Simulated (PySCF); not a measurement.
Finite-field polarisability of Se²⁺ (selenium, charge +2)

[Ar] 3d10 4s2 4p2, high-spin 3P determinant. Computed with PySCF 2.14 in aug-cc-pVDZ-PP with ECP10MDF (5s4p3d, 32 functions), with a scalar-relativistic core potential. Frozen: 3s2 3p6 3d10. Energy changes in a uniform field (μhartree):

| axis | F (au) | HF | MP2 | CCSD | CCSD(T) |
| --- | --- | --- | --- | --- | --- |
| x | 0.0046 | -101.850 | -98.744 | -97.407 | -97.443 |
| x | 0.0092 | -407.409 | -394.988 | -389.641 | -389.783 |
| y | 0.0046 | -101.226 | -98.644 | -97.371 | -97.402 |
| y | 0.0092 | -404.958 | -394.635 | -389.541 | -389.664 |

By symmetry the remaining axis equals y.

Question: Derive α along x at CCSD(T) from the two fields.

Answer: With ΔE = −αF²/2 − γF⁴/24, α = −(16 ΔE(F) − ΔE(2F))/(6F²) = 9.210 bohr³.

Question: And the mean polarisability at each level?

Answer: The components xx, yy, zz at CCSD(T) are 9.210, 9.206, 9.206, the third axis being equal by symmetry to one of the two computed. Means: HF 9.587, MP2 9.326, CCSD 9.204, CCSD(T) 9.207 bohr³.

A double-zeta set is small for polarisabilities.
